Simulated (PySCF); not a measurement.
**Worked example: oscillator strength and radiative lifetime**

In(OH)3(OH2) (H5InO4), SMILES O.[OH][In]([OH])[OH] (of its parts, which are bonded in the computed structure), neutral, multiplicity 1.

Coordinates come from a PBE-D3(BJ)/def2-SVP optimisation. The structure was generated by enumeration; whether it is a known compound was not checked. The def2 effective core potentials stand for the cores of In; spin–orbit coupling is left out. One conformer was computed; it need not be the lowest.

TDDFT-PBE/def2-SVPD run with PySCF puts the first singlet state with f over 0.02 at 4.46 eV (vertical), with the transition dipole (-0.107, 0.417, 0.466) in atomic units.

Find the oscillator strength, the wavelength and the radiative lifetime that this transition would have in vacuum if emission retraced absorption.


|μ|² = 0.4025 au, so |μ| = 1.61 D. ΔE = 4.46/27.211 = 0.1639 hartree. f = (2/3) ΔE |μ|² = 0.044 (the program prints 0.044).
λ = 1239.84/4.46 = 278 nm; ν = 35972 cm⁻¹.
Einstein's coefficient A = 0.6670 ν² f s⁻¹ (ν in cm⁻¹) = 3.8e7 s⁻¹, so τ = 1/A = 26 ns. This state is S3; the lower singlets have f = 0.001, 0.011. The figure is the radiative limit of this one transition; relaxation, internal conversion, crossing to triplets and a medium change what is measured.
